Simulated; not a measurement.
Computed with an electronic-structure code on PBE0-D4/def2-TZVP structures; ΔE is electronic, products minus reactants. CCSD(T)/CBS is the MP2 limit (def2-TZVPP, def2-QZVPP) plus CCSD(T) − MP2 in def2-TZVPP, frozen cores. This one scheme is used for every species. DFT in def2-TZVPP. B3LYP here is the variant with VWN-RPA as its local correlation; programs differ in this. For Ga outer-core shells are correlated without core-valence functions, which leaves a few kJ/mol of doubt a bond. Scalar relativity is left out up to krypton. One conformer a species, not always the lowest. Close contacts that the SMILES don't draw, and that count in the energies: S···Ga 2.84 Å in `[CH3][GaH][SiH2]S`.

Reaction (silylene formation by 1,1-elimination): `[CH3][GaH][SiH2]S` → `[CH3][GaH][SH]` + `[SiH2]`

```json
{"level": "r2SCAN-D4", "ΔE (kcal/mol)": "53.6"}
{"level": "B2PLYP", "ΔE (kcal/mol)": "44.7"}
{"level": "B3LYP", "ΔE (kcal/mol)": "42.1"}
{"level": "CCSD(T)/def2-TZVPP", "ΔE (kcal/mol)": "45.2"}
```

(1) What does CCSD(T)/CBS give? (Best estimate.)

Largest T1 diagnostic among the species: 0.014.

## Answers

(1) The calculation gave: +47.2 kcal/mol. The listed levels differ from it by 6.4, -2.5, -5.1, -2.0 kcal/mol.

The D4 term adds +4.1 kcal/mol with B3LYP and +2.2 kcal/mol with PBE0; it sums over pairs of atoms, weighted by their polarisabilities, and B3LYP, whose exchange is more repulsive, gets the larger term. In def2-TZVPP, CCSD(T) changes the Hartree–Fock value by +9.5 kcal/mol (the triples alone add +2.1 kcal/mol) and MP2 changes it by +13.8 kcal/mol.

CCSD(T)/CBS has its own doubt, a few kJ/mol and more with outer-core shells, so smaller differences from it don't rank the levels.

Wall-clock times of runs on species here (3 to 11 atoms): CCSD(T)/def2-QZVPP single point, 2.1 s on 2 threads; r2SCAN-D4/def2-TZVPP single point (3 runs), 0.55 to 6 s each on 2 to 4 threads; MP2/def2-QZVPP single point (2 runs), 21 to 26 s each on 2 to 4 threads; PBE0-D4/def2-TZVP vibrational analysis (2 runs), 0.9 s to 2 min each on 2 threads. The processor was Arm Neoverse V2 (where recorded). Some hosts were shared with other jobs. The program was a development build.
